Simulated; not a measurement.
Consider the substitution at a C–O bond: `C[O][Y]([CH3])[F]` + `NC(N)O` → `COC(N)N` + `[CH3][Y]([OH])[F]`.

Calculated with an electronic-structure code (gas phase, PBE0-D4/def2-TZVP geometries, no zero-point term in ΔE). CBS: MP2 limit from def2 TZ/QZ plus the TZ coupled-cluster correction, frozen cores. DFT in def2-TZVPP. def2 core potentials past Kr. For Y outer-core shells are correlated without core-valence functions, which leaves a few kJ/mol of doubt a bond. One conformer a species, not always the lowest.

**Question.** Is it downhill or uphill in electronic energy at CCSD(T)/CBS, and by how much? (An estimate is asked.)

**Answer.** The calculation gave: Downhill: ΔE = -3.5 kcal/mol.

**Question.** What do these levels give: PBE-D4, B2PLYP, PBE, CCSD(T)/def2-TZVPP, HF/CBS(def2), MP2/CBS(def2)? (Best estimate.)

**Answer.** The calculation gave: PBE-D4 -2.4, B2PLYP -2.6, PBE -1.9, CCSD(T)/def2-TZVPP -3.3, HF/CBS(def2) -2.6, MP2/CBS(def2) -3.6 kcal/mol.

Largest T1 diagnostic among the species: 0.014.

The D4 term adds −0.8 kcal/mol with B3LYP and −0.4 kcal/mol with PBE0; it sums over pairs of atoms, weighted by their polarisabilities, and B3LYP, whose exchange is more repulsive, gets the larger term.

B3LYP here is the variant with VWN-RPA as its local correlation; programs differ in this.

Wall times of runs on species here (8 to 13 atoms): PBE-D4/def2-TZVPP single point (4 runs), 1.7 to 2.8 s each; CCSD(T)/def2-TZVPP single point (4 runs), 63 s to 2.2 min each. They ran on 2 to 4 threads of AMD EPYC 9B14 or Intel Xeon Platinum 8488C (where recorded). Some hosts were shared with other jobs. The program was a development build.
